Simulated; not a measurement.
Kinetic energies: the exact non-interacting value of the Kohn-Sham orbitals and orbital-free approximations, as 100 (|E| - |E exact|)/|E exact|, negative where the magnitude is too small. Species: He+ 1s1; Hf4+ [Xe] 4f14; Mt4+ [Rn] 5f14 6d5. All-electron calculation, non-relativistic Kohn-Sham, exchange-only PBE, spin-polarised, spherical densities, point nucleus. Program: a radial shooting solver on a logarithmic mesh with Libxc functionals. Every spin shell is full or empty, so the densities are truly spherical. Functionals are evaluated on that one density, not self-consistently.

functional           He+     Hf4+     Mt4+
exact (hartree)  1.98771  14318.0  38379.2
Thomas-Fermi       -8.68    -4.83    -4.17
TF + vW           +91.32   +31.90   +27.73
TF + vW/9          +2.43    -0.75    -0.62
Perdew 92          +2.45    -0.74    -0.62
Pearson            -2.61    -0.92    -0.74
PG1               +54.74   +12.90   +11.02
DePristo-Kress     +2.46    -0.24    -0.20
Ernzerhof          +6.21    -0.53    -0.44

Cost: 3 timed runs behind this needed 0.08 to 0.49 s of wall time each, on one thread (processor not recorded).
